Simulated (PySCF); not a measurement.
Geometry:
```tsv
atom	x (Å)	y (Å)	z (Å)
Pd1	0.137	-0.094	-0.661
C2	1.707	-0.108	0.932
C3	0.793	-1.130	1.359
C4	-0.430	-0.498	1.643
C5	-0.257	0.924	1.481
C6	1.073	1.170	1.098
H7	2.754	-0.264	0.671
H8	1.001	-2.197	1.408
H9	-1.347	-0.989	1.967
H10	-1.020	1.679	1.672
H11	1.530	2.141	0.919
H12	1.035	-0.343	-1.891
P13	-1.394	-0.083	-2.242
H14	-1.539	-1.226	-3.072
H15	-1.306	0.883	-3.279
H16	-2.772	0.100	-1.938
```

Geometry: PBE0-D3(BJ)/def2-SVP; GIAO absolute shieldings from PySCF 2.14.0 with density-fitted response routines, gas phase, scalar relativity only through the core potential, averaged over equivalent atoms.

At KT2/pcSseg-1 (def2-TZVP on Pd) (194 basis functions, 91 s wall time on 1 thread of an Intel Xeon, shared host):
```json
{"atoms": "C2/C3/C4/C5/C6", "σ (ppm)": "93.0"}
{"atoms": "H7/H8/H9/H10/H11", "σ (ppm)": "25.43"}
{"atoms": "H14/H15/H16", "σ (ppm)": "27.00"}
{"atoms": "H12", "σ (ppm)": "38.70"}
{"atoms": "P13", "σ (ppm)": "495.0"}
```

**Question.** Estimate the result of repeating the calculation with PBE0/pcSseg-1 (def2-TZVP on Pd).

**Answer.** 
```csv
atoms,σ at PBE0/pcSseg-1 (def2-TZVP on Pd),change
C2/C3/C4/C5/C6,86.7,-6.3
H7/H8/H9/H10/H11,25.46,+0.03
H14/H15/H16,27.30,+0.30
H12,39.92,+1.22
P13,475.2,-19.8
```

The largest change is at P13 (phosphorus bonded to Pd, 3 H). Cost: 194 basis functions, 100 s wall time on 1 thread of an Intel Xeon, shared host.

Pd is described by an effective core potential, so it has no shielding of its own here; spin–orbit effects on the atoms bonded to it, which can be large, are absent, and the values of these neighbours are rough.
